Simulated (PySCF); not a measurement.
Compound: C5H10OSi.
Numbering: `[SiH3:1][O:2][CH2:3][C@:4]12[CH2:5][C@H:6]1[CH2:7]2` (hydrogens: H8, H9, H10 on Si1; H11, H12 on C3; H13, H14 on C5; H15 on C6; H16, H17 on C7)

The same species was optimised twice, with GFN2-xTB and with PBE0-D3(BJ)/def2-SVP (PySCF), and the same property calculations (PySCF, gas phase) were run on both structures.

```
      coordinate  GFN2-xTB  PBE0-D3(BJ)/def2-SVP  change
      Si1–O2 (Å)     1.617                 1.664  +0.047
       C4–C6 (Å)     1.486                 1.474  -0.012
       O2–C3 (Å)     1.401                 1.409  +0.008
       C4–C5 (Å)     1.499                 1.493  -0.006
       C4–C7 (Å)     1.499                 1.494  -0.005
       C5–C6 (Å)     1.497                 1.493  -0.004
       C6–C7 (Å)     1.497                 1.493  -0.004
       C3–C4 (Å)     1.485                 1.484  -0.001
   Si1–O2–C3 (°)     129.6                 123.4    -6.2
    C3–C4–C6 (°)     135.2                 132.1    -3.1
    C5–C4–C7 (°)      96.1                  98.0    +1.9
    C5–C6–C7 (°)      96.3                  98.0    +1.7
    C3–C4–C5 (°)     131.8                 130.5    -1.3
    C3–C4–C7 (°)     131.9                 130.8    -1.1
    O2–C3–C4 (°)     110.0                 110.7    +0.7
    C4–C7–C6 (°)      59.5                  59.1    -0.4
Si1–O2–C3–C4 (°)      -179                   178      -3
 O2–C3–C4–C5 (°)       -91                   -94      -3
```

Rotational constants: A = 7034, B = 960.9, C = 926.2 MHz (GFN2-xTB) against A = 7011, B = 955.4, C = 917.9 MHz (PBE0-D3(BJ)/def2-SVP). Atoms that the bonding makes alike are paired by their places after alignment.

On the GFN2-xTB structure: HOMO (eV) -7.22 [PBE0/pcSseg-1]; LUMO (eV) 0.45 [PBE0/pcSseg-1]; dipole (D) 1.55 [PBE0/pcSseg-1]; GIAO shielding of Si1 (ppm) 388.3 [PBE0/pcSseg-1]; GIAO shielding of O2 (ppm) 318.2 [PBE0/pcSseg-1]; GIAO shielding of C3 (ppm) 117.1 [PBE0/pcSseg-1]; GIAO shielding of C4 (ppm) 172.4 [PBE0/pcSseg-1]; GIAO shielding of C5/C7 (mean) (ppm) 152.8 [PBE0/pcSseg-1]; GIAO shielding of C6 (ppm) 182.3 [PBE0/pcSseg-1].

Q: What do these properties become on the PBE0-D3(BJ)/def2-SVP structure?

A: 
| property | level | on GFN2-xTB | on PBE0-D3(BJ)/def2-SVP | change |
| --- | --- | --- | --- | --- |
| HOMO (eV) | PBE0/pcSseg-1 | -7.22 | -7.23 | -0.01 |
| LUMO (eV) | PBE0/pcSseg-1 | 0.45 | 0.48 | +0.03 |
| dipole (D) | PBE0/pcSseg-1 | 1.55 | 1.57 | +0.02 |
| energy, GFN2-xTB geometry as zero (kcal/mol) | PBE0/pcSseg-1 | 0.0 | -3.1 | -3.1 |
| GIAO shielding of Si1 (ppm) | PBE0/pcSseg-1 | 388.3 | 384.2 | -4.1 |
| GIAO shielding of O2 (ppm) | PBE0/pcSseg-1 | 318.2 | 312.8 | -5.4 |
| GIAO shielding of C3 (ppm) | PBE0/pcSseg-1 | 117.1 | 113.5 | -3.6 |
| GIAO shielding of C4 (ppm) | PBE0/pcSseg-1 | 172.4 | 172.3 | -0.1 |
| GIAO shielding of C5/C7 (mean) (ppm) | PBE0/pcSseg-1 | 152.8 | 149.8 | -3.0 |
| GIAO shielding of C6 (ppm) | PBE0/pcSseg-1 | 182.3 | 181.3 | -1.0 |

The heavy atoms differ by 0.070 Å rms after alignment. Among bonds between heavy atoms Si1–O2 changes most (+0.047 Å). Changes are differences of the printed values. Neither structure is proved a minimum here.

Conformer computed: `[SiH3:1][O:2][CH2:3][C@:4]12[CH2:5][C@H:6]1[CH2:7]2`: Si1–O2–C3–C4 178°, O2–C3–C4–C5 -94°.

Wall-clock times with 17 atoms in the input: PBE0/pcSseg-1 NMR shielding (2 runs), 24 to 43 s each; PBE0-D3(BJ)/def2-SVP geometry optimisation, 1.9 min. They ran on one thread of Arm Neoverse N1 (where recorded). The times give a sense of scale, and aren't a controlled comparison. Some hosts were shared, so the times are rough.
